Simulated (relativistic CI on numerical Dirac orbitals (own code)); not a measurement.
# Line list: Electric-dipole lines, Og¹⁰⁸⁺

Method of calculation: Dirac-Coulomb-Breit CI, separate exchange-only KLI orbitals for each configuration, model QED (radiative potential, 1s self-energy scaled to tabulated hydrogen-like ionisation energies up to Z = 110 and extrapolated), unscaled Slater integrals (own radial code, finite nucleus).

Configurations in the expansion (outside the closed core 1s2): 2s²2p⁶, 2s²2p⁵3s, 2s²2p⁵3p, 2s²2p⁵3d, 2s2p⁶3s, 2s²2p⁵4s, 2s²2p⁴3s², 2s²2p⁵4p, 2s²2p⁵4d, 2s²2p⁵4f, 2s2p⁶3p, 2s²2p⁴3s3p, 2s2p⁶3d, 2s²2p⁴3s3d, 2s²2p⁴3p², 2s²2p⁴3p3d. Levels of other configurations are missing.

| λ vac (nm) | Lower | Upper | A (s⁻¹) | E lower (eV) | E upper (eV) |
| --- | --- | --- | --- | --- | --- |
| 0.03138 | 2s²2p⁶ ¹S0 [1] | 2s²2p⁵3d ³D°1 [53] | 1.44e+16 | 0.0 | 39513.0 |
| 0.04854 | 2s²2p⁵3s ¹P°1 [3] | 2s²2p⁴3s3d ¹D2 [123] | 5.25e+15 | 19697.3 | 45241.0 |
| 0.04856 | 2s²2p⁵3s ³P°2 [2] | 2s²2p⁴3s3d ³D3 [122] | 5.88e+15 | 19678.0 | 45208.5 |
| 0.04858 | 2s²2p⁵3p ³D2 [4] | 2s²2p⁴3p3d ³F°3 [135] | 5.82e+15 | 19946.8 | 45470.0 |
| 0.04860 | 2s²2p⁵3p ³P1 [5] | 2s²2p⁴3p3d ³P°2 [134] | 5.32e+15 | 19950.9 | 45462.7 |
| 0.04871 | 2s²2p⁵3s ¹P°1 [3] | 2s²2p⁴3s3d ¹D2 [121] | 1.11e+16 | 19697.3 | 45150.9 |
| 0.04872 | 2s²2p⁵3s ¹P°1 [3] | 2s²2p⁴3s3d ³P1 [120] | 1.14e+16 | 19697.3 | 45148.1 |
| 0.04872 | 2s²2p⁵3s ³P°2 [2] | 2s²2p⁴3s3d ³P2 [119] | 1.19e+16 | 19678.0 | 45126.5 |
| 0.04873 | 2s²2p⁵3s ³P°2 [2] | 2s²2p⁴3s3d ³D3 [118] | 1.29e+16 | 19678.0 | 45120.5 |
| 0.04874 | 2s²2p⁵3p ³D2 [4] | 2s²2p⁴3p3d ³D°2 [133] | 5.25e+15 | 19946.8 | 45384.8 |
| 0.04875 | 2s²2p⁵3p ³P1 [5] | 2s²2p⁴3p3d ³D°2 [133] | 8.18e+15 | 19950.9 | 45384.8 |
| 0.04875 | 2s²2p⁵3p ³D2 [4] | 2s²2p⁴3p3d ³F°3 [132] | 1.28e+16 | 19946.8 | 45379.6 |
| 0.04876 | 2s²2p⁵3p ³P1 [5] | 2s²2p⁴3p3d ³P°1 [131] | 1.22e+16 | 19950.9 | 45378.3 |
| 0.04876 | 2s²2p⁵3p ³D2 [4] | 2s²2p⁴3p3d ³P°2 [130] | 8.44e+15 | 19946.8 | 45373.0 |
| 0.04877 | 2s²2p⁵3p ³P1 [5] | 2s²2p⁴3p3d ³P°2 [130] | 4.78e+15 | 19950.9 | 45373.0 |
| 0.04902 | 2s²2p⁶ ¹S0 [1] | 2s²2p⁵3d ¹P°1 [17] | 1.94e+16 | 0.0 | 25291.4 |
| 0.06255 | 2s²2p⁵3p ³D2 [4] | 2s²2p⁴3s3p ¹D°2 [58] | 2.36e+15 | 19946.8 | 39769.6 |
| 0.07825 | 2s²2p⁵3d ³F°4 [14] | 2s2p⁶3d ³D3 [70] | 2.46e+15 | 25212.7 | 41057.3 |
| 0.07826 | 2s²2p⁵3d ³F°3 [11] | 2s2p⁶3d ³D2 [68] | 2.68e+15 | 24487.7 | 40331.2 |
| 0.07829 | 2s²2p⁵3p ³D3 [6] | 2s2p⁶3p ³P°2 [62] | 2.60e+15 | 24193.2 | 40029.1 |
| 0.07837 | 2s²2p⁵3s ³P°2 [2] | 2s2p⁶3s ³S1 [46] | 3.08e+15 | 19678.0 | 35499.3 |
| 0.07839 | 2s²2p⁵3p ³D2 [4] | 2s2p⁶3p ³P°1 [48] | 3.10e+15 | 19946.8 | 35763.1 |
| 0.13711 | 2s²2p⁵3p ¹P1 [7] | 2s²2p⁵4d ¹D°2 [31] | 6.05e+14 | 24196.5 | 33238.9 |
| 0.13717 | 2s²2p⁵3p ³D3 [6] | 2s²2p⁵4d ³F°4 [30] | 9.58e+14 | 24193.2 | 33232.2 |
| 0.13741 | 2s²2p⁵3p ³P2 [8] | 2s²2p⁵4d ³D°3 [32] | 7.67e+14 | 24222.1 | 33245.3 |
| 0.14082 | 2s²2p⁵3d ³F°2 [52] | 2s²2p⁵4f ³G3 [146] | 1.99e+15 | 39489.9 | 48294.5 |
| 0.14097 | 2s²2p⁵3d ³F°3 [11] | 2s²2p⁵4f ³G4 [34] | 1.99e+15 | 24487.7 | 33282.6 |
| 0.14105 | 2s²2p⁵3d ³P°1 [12] | 2s²2p⁵4f ³F2 [36] | 1.24e+15 | 24498.3 | 33288.5 |
| 0.14124 | 2s²2p⁵3d ³D°2 [13] | 2s²2p⁵4f ³F3 [37] | 1.59e+15 | 24512.0 | 33290.0 |
| 0.15101 | 2s²2p⁵3d ³F°4 [14] | 2s²2p⁵4f ³G5 [38] | 1.96e+15 | 25212.7 | 33422.9 |
| 0.15115 | 2s²2p⁵3d ³F°3 [66] | 2s²2p⁵4f ³G4 [148] | 1.96e+15 | 40232.4 | 48435.2 |
| 0.15115 | 2s²2p⁵3d ³P°2 [67] | 2s²2p⁵4f ³D3 [149] | 1.86e+15 | 40233.0 | 48435.7 |
| 0.15124 | 2s²2p⁵3d ¹D°2 [15] | 2s²2p⁵4f ¹F3 [40] | 1.60e+15 | 25230.6 | 33428.6 |
| 0.15152 | 2s²2p⁵3d ³D°3 [16] | 2s²2p⁵4f ³F4 [41] | 1.74e+15 | 25247.1 | 33430.0 |
| 0.15238 | 2s²2p⁵3d ¹P°1 [17] | 2s²2p⁵4f ¹D2 [39] | 1.56e+15 | 25291.4 | 33427.7 |
| 0.18275 | 2s²2p⁵3p ³D3 [6] | 2s²2p⁵4s ³P°2 [18] | 4.91e+14 | 24193.2 | 30977.5 |
| 0.26978 | 2s²2p⁴3s3p ³D°3 [57] | 2s²2p⁴3s3d ³F4 [92] | 4.80e+14 | 39749.5 | 44345.3 |
| 0.27159 | 2s²2p⁵3p ³D2 [4] | 2s²2p⁵3d ³D°2 [13] | 1.13e+14 | 19946.8 | 24512.0 |
| 0.27285 | 2s²2p⁵3s ³P°2 [2] | 2s²2p⁵3p ³P2 [8] | 1.45e+14 | 19678.0 | 24222.1 |
| 0.27304 | 2s²2p⁵3p ³D2 [4] | 2s²2p⁵3d ³F°3 [11] | 2.21e+14 | 19946.8 | 24487.7 |
| 0.27401 | 2s²2p⁵3s ¹P°1 [3] | 2s²2p⁵3p ³P2 [8] | 1.43e+14 | 19697.3 | 24222.1 |
| 0.27459 | 2s²2p⁵3s ³P°2 [2] | 2s²2p⁵3p ³D3 [6] | 2.84e+14 | 19678.0 | 24193.2 |
| 0.27557 | 2s²2p⁵3s ¹P°1 [3] | 2s²2p⁵3p ¹P1 [7] | 2.35e+14 | 19697.3 | 24196.5 |
| 0.67546 | 2s²2p⁵4p ³D2 [20] | 2s²2p⁵4d ³F°3 [27] | 6.20e+13 | 31082.9 | 32918.4 |
| 0.67761 | 2s²2p⁵4s ³P°2 [18] | 2s²2p⁵4p ³D3 [22] | 6.62e+13 | 30977.5 | 32807.2 |

Terms are leading LS components. Brackets give the number of a level in order of energy, since labels repeat. The list gives strong lines, with weight on those to low levels, without lines whose two gauges differ by over a factor of 2.5, among the lowest 157 of 387 levels, so that lines to higher ones, which can be the strongest, are missing. Levels whose partners in the same complex of configurations lie outside the list can be far off, and so can their lines. Rates are taken at the computed energies, electric ones in the length gauge.

At this charge energies of transitions that change n are usually good to better than 1 %, and those within a shell (Δn = 0) to a few per cent.

LS names give the leading component of a level, which can be under half, so a name can repeat, a term be missing and a line seem to break the LS rules.

The calculation behind this took 1.8 s of wall time on one thread (processor not recorded).
